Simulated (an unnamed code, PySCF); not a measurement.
C$_{6}$H$_{16}$N (SMILES CC[NH+](CC)CC), charge +1, singlet, geometry from GFN2-xTB. Base run: CCSD(T)/STO-3G (PySCF).

PySCF was given this input:
```python
from pyscf import gto, scf, cc

mol = gto.Mole()
mol.atom = '''
    C     0.079666    2.539458   -0.623977
    C     0.723640    1.163841   -0.647838
    N     0.044079    0.220196    0.288025
    C     0.973082   -0.825813    0.815530
    C     1.537329   -1.748276   -0.250973
    C    -1.203839   -0.337405   -0.305066
    C    -2.097264   -0.999560    0.729529
    H    -0.952055    2.520975   -0.964470
    H     0.114293    2.972000    0.373886
    H     0.629815    3.199799   -1.288421
    H     0.689082    0.739934   -1.652066
    H     1.768026    1.252526   -0.343486
    H    -0.249098    0.776986    1.100143
    H     0.433760   -1.410088    1.562081
    H     1.790760   -0.307072    1.320892
    H     2.070344   -1.201219   -1.022828
    H     0.769290   -2.361335   -0.712810
    H     2.245857   -2.421608    0.223903
    H    -1.744551    0.488961   -0.768491
    H    -0.926282   -1.044347   -1.086790
    H    -1.668091   -1.916545    1.122555
    H    -3.042600   -1.259077    0.261105
    H    -2.312795   -0.324733    1.555395
'''
mol.basis = 'sto-3g'
mol.charge = 1
mol.spin = 0
mol.verbose = 4
mol.build()

mf = scf.RHF(mol)
mf.kernel()

mycc = cc.CCSD(mf)
mycc.kernel()
et = mycc.ccsd_t()
print('E(CCSD(T)) = %.10f' % (mycc.e_tot + et))
```

The same geometry, method and basis name were run in the unnamed code and PySCF, at each program's defaults and at the settings that a row names. The base is PySCF at its defaults. Differences at the defaults can come from grids, fitting, cores and function types together.

```tsv
code and settings	ΔE vs base (mEh)	basis functions	E (Eh)	SCF cycles
PySCF, defaults (exact integrals, spherical functions, all electrons correlated)	0.000	51	-287.87466	8
unnamed code, defaults (factorised integrals, spherical functions, frozen core)	2.957	51	-287.87170	-
PySCF, frozen core	2.904	51	-287.87176	8
unnamed code, high accuracy, frozen core	2.904	51	-287.87176	-
```
